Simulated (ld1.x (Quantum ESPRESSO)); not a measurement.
# calcium (Ca) RRKJ: all-electron and pseudo phase curves

ld1.x (Quantum ESPRESSO) 7.5 input, shortened:

```
&input
   title='Ca', zed=20., rel=0, dft='PBE', iswitch=3,
   config='[Ar] 3d0 4s1 4p1'
 /
 &inputp
   pseudotype=2, tm=.false., rho0=0.02, lloc=1,
   nlcc=.true., rcore=0.85
 /
3
3S  1  0   2.00   0.00  1.65  1.65  0.0
3D  3  2   0.00   0.00  2.15  2.15  0.0
3P  2  1   6.00   0.00  1.35  1.35  0.0
 &test
   configts(1)='3s2 3p6 3d0 4s1 4p1'
 /
```

Occupied shells without a wave of their own: 4p, 4s. They enter only through the test configuration that unscreens the potential, and ld1.x also counts them in the model core charge.

The phase is arctan(r·u′/u) with u = r·R(r), unwrapped; energies in Ry, scanned from -6 to 5 Ry. A pole is an energy at which the radial function vanishes at the test radius. The pseudo phase is shifted by a multiple of π to meet the all-electron one at the reference energy, and phase errors are pseudo minus all-electron; the curves can meet again beyond the range given. Levels narrower than the energy grid can be missing from the lists of poles.

```tsv
channel	radius (bohr)	reference energy (Ry)	poles, all-electron	poles, pseudo	unbroken range about the reference energy with phases within 0.05 rad	phase error 1 Ry above the reference energy (rad)
s	2.36	-3.53	-3.37, 4.56	-3.37, 4.41	the whole range	-0.000
p	2.36	-2.16	-1.89	-1.89	below 1.6	-0.001
d	2.36	-0.23	0.43	0.45	below 1.7	+0.011
```

ld1.x takes every shell without a wave as core, so the model core holds the 4p, 4s electrons as well and exchange and correlation see them twice. This cancels in the reference configuration, but the file is broken for other ones, and its errors say nothing about a proper core correction.

Phases in the p channel:

```json
{"E (Ry)": "-6.00", "all-electron": "1.379", "pseudo": "1.379"}
{"E (Ry)": "-5.74", "all-electron": "1.374", "pseudo": "1.374"}
{"E (Ry)": "-5.48", "all-electron": "1.367", "pseudo": "1.367"}
{"E (Ry)": "-5.22", "all-electron": "1.360", "pseudo": "1.360"}
{"E (Ry)": "-4.96", "all-electron": "1.352", "pseudo": "1.352"}
{"E (Ry)": "-4.70", "all-electron": "1.343", "pseudo": "1.343"}
{"E (Ry)": "-4.44", "all-electron": "1.332", "pseudo": "1.332"}
{"E (Ry)": "-4.18", "all-electron": "1.319", "pseudo": "1.319"}
{"E (Ry)": "-3.92", "all-electron": "1.303", "pseudo": "1.303"}
{"E (Ry)": "-3.66", "all-electron": "1.283", "pseudo": "1.282"}
{"E (Ry)": "-3.40", "all-electron": "1.254", "pseudo": "1.254"}
{"E (Ry)": "-3.14", "all-electron": "1.211", "pseudo": "1.211"}
{"E (Ry)": "-2.88", "all-electron": "1.133", "pseudo": "1.133"}
{"E (Ry)": "-2.62", "all-electron": "0.936", "pseudo": "0.936"}
{"E (Ry)": "-2.36", "all-electron": "-0.092", "pseudo": "-0.092"}
{"E (Ry)": "-2.10", "all-electron": "-1.359", "pseudo": "-1.359"}
{"E (Ry)": "-1.84", "all-electron": "-1.596", "pseudo": "-1.596"}
{"E (Ry)": "-1.58", "all-electron": "-1.688", "pseudo": "-1.688"}
{"E (Ry)": "-1.32", "all-electron": "-1.743", "pseudo": "-1.743"}
{"E (Ry)": "-1.06", "all-electron": "-1.785", "pseudo": "-1.786"}
{"E (Ry)": "-0.80", "all-electron": "-1.824", "pseudo": "-1.824"}
{"E (Ry)": "-0.54", "all-electron": "-1.862", "pseudo": "-1.863"}
{"E (Ry)": "-0.28", "all-electron": "-1.905", "pseudo": "-1.907"}
{"E (Ry)": "-0.02", "all-electron": "-1.956", "pseudo": "-1.958"}
{"E (Ry)": "0.24", "all-electron": "-2.019", "pseudo": "-2.023"}
{"E (Ry)": "0.50", "all-electron": "-2.103", "pseudo": "-2.109"}
{"E (Ry)": "0.76", "all-electron": "-2.223", "pseudo": "-2.233"}
{"E (Ry)": "1.02", "all-electron": "-2.404", "pseudo": "-2.422"}
{"E (Ry)": "1.28", "all-electron": "-2.686", "pseudo": "-2.718"}
{"E (Ry)": "1.54", "all-electron": "-3.098", "pseudo": "-3.146"}
{"E (Ry)": "1.80", "all-electron": "-3.555", "pseudo": "-3.604"}
{"E (Ry)": "2.06", "all-electron": "-3.910", "pseudo": "-3.947"}
{"E (Ry)": "2.32", "all-electron": "-4.141", "pseudo": "-4.167"}
{"E (Ry)": "2.58", "all-electron": "-4.289", "pseudo": "-4.309"}
{"E (Ry)": "2.84", "all-electron": "-4.389", "pseudo": "-4.404"}
{"E (Ry)": "3.10", "all-electron": "-4.460", "pseudo": "-4.473"}
{"E (Ry)": "3.36", "all-electron": "-4.513", "pseudo": "-4.524"}
{"E (Ry)": "3.62", "all-electron": "-4.555", "pseudo": "-4.565"}
{"E (Ry)": "3.88", "all-electron": "-4.588", "pseudo": "-4.598"}
{"E (Ry)": "4.14", "all-electron": "-4.616", "pseudo": "-4.625"}
{"E (Ry)": "4.40", "all-electron": "-4.640", "pseudo": "-4.648"}
{"E (Ry)": "4.66", "all-electron": "-4.661", "pseudo": "-4.669"}
{"E (Ry)": "4.92", "all-electron": "-4.679", "pseudo": "-4.688"}
```

Cost: the calculation behind this took 1 s of wall time on one thread (processor not recorded).
